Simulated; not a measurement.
Problem. These are the eigenvalues of the occupied orbitals of an atom or ion with whole-number occupations (hartree). All-electron calculation, scalar-relativistic Kohn-Sham, BLYP, spin-polarised, spherical densities, finite nucleus; Fermi nuclear charge, rms radius of each element as measured or else 0.836 A^(1/3) + 0.57 fm. Program: a radial shooting solver on a logarithmic mesh with Libxc functionals.

| orbital | eigenvalue |
|---|---|
| 1s down | -5242.630 |
| 1s up | -5242.630 |
| 2s up | -1015.772 |
| 2s down | -1015.771 |
| 2p up | -817.2554 |
| 2p down | -817.2540 |
| 3s up | -265.6033 |
| 3s down | -265.5654 |
| 3p up | -211.5294 |
| 3p down | -211.4890 |
| 3d up | -170.4719 |
| 3d down | -170.4398 |
| 4s up | -73.22874 |
| 4s down | -73.20469 |
| 4p up | -55.62052 |
| 4p down | -55.60057 |
| 4d up | -39.98248 |
| 4d down | -39.95998 |
| 4f up | -24.17747 |
| 4f down | -24.14144 |
| 5s up | -19.37615 |
| 5s down | -19.26306 |
| 5p up | -13.71451 |
| 5p down | -13.57269 |
| 5d up | -8.32378 |
| 5d down | -8.16440 |
| 6s up | -5.17945 |
| 6s down | -5.05629 |
| 6p up | -3.67303 |
| 6p down | -3.58642 |
| 5f up | -3.31101 |
| 5f down | -3.15787 |

Which element is it, and in what charge state? The configuration may be excited. Open shells, if any, are filled with parallel spins first.

Solution. Z = 100, fermium, charge +6: Fm6+ in [Rn] 5f8. The list shows which subshells hold electrons but not how many an open one holds; the 1s level, -5242.6 hartree, gives Z - s = 102.4 by -(Z - s)^2/2, which with screening and relativity narrows Z to a few neighbours, and the depths of the outer levels then fix element, charge and occupations together.

The calculation behind this took 0.45 s on one thread (processor not recorded).
